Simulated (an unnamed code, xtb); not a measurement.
Relative energy of two structures of CAlNSe

Structure X is a singlet given by its coordinates and structure Y is a singlet given by its coordinates. Both are isolated molecules in the gas phase, relaxed with r2SCAN-D4/def2-SVP.

X (Å):

```xyz
4

C     0.0000    0.0000   -2.3152
Al    0.0000    0.0000    0.6621
N     0.0000    0.0000   -1.1268
Se    0.0000    0.0000    2.7798
```

Close contacts (Å): C1–N3 1.19, Al2–N3 1.79, Al2–Se4 2.12.

Y (Å):

```
atom   x (Å)   y (Å)    z (Å)
   C  0.0000  0.0000  -1.1947
  Al  0.0000  0.0000   0.7188
   N  0.0000  0.0000  -2.3620
  Se  0.0000  0.0000   2.8379
```

Close contacts (Å): C1–Al2 1.91, C1–N3 1.17, Al2–Se4 2.12.

Runs give these differences E(Y) − E(X): GFN2-xTB +0.216 eV; HF/STO-3G +0.084 eV (at GFN2-xTB geometries); r2SCAN-D4/def2-SVP//GFN2-xTB +0.033 eV.

Estimate E(Y) − E(X) at the level CCSD(T)/def2-TZVPP.

Too close to call at this level: CCSD(T)/def2-TZVPP gives E(Y) − E(X) = −0.010 eV.

The same difference at several levels:

```tsv
level	geometry	E(Y) − E(X) (eV)	departure from the last row (eV)	job, with rough time for the two
GFN2-xTB	GFN2-xTB	+0.216	+0.227	optimisation
HF/STO-3G	GFN2-xTB	+0.084	+0.094	single point, 0.46 s
r2SCAN-D4/def2-SVP//GFN2-xTB	GFN2-xTB	+0.033	+0.043	single point, 4.3 s
r2SCAN-D4/def2-SVP	r2SCAN-D4/def2-SVP	−0.011	0.000	optimisation, 29 s
HF/def2-TZVPP	r2SCAN-D4/def2-SVP	+0.404	+0.414	part of the CCSD(T) run
MP2/def2-TZVPP	r2SCAN-D4/def2-SVP	−0.168	−0.158	part of the CCSD(T) run
CCSD(T)/def2-TZVPP	r2SCAN-D4/def2-SVP	−0.010		single point, 31 s
```

The largest departure from CCSD(T)/def2-TZVPP is that of HF/def2-TZVPP, 0.414 eV.

With harmonic frequencies from r2SCAN-D4/def2-SVP (ideal gas, rigid rotor, one conformer each, 298.15 K, 1 atm): the zero-point term adds +0.008 eV; ΔH is −0.004 and ΔG −0.002 eV.

The correlated steps freeze 16 core orbitals; the filled d shell of Se is correlated, in a basis made for valence electrons. Run with the unnamed code, xtb 6.7.1; the last row on 1 thread of Arm Neoverse V1 on a shared host.
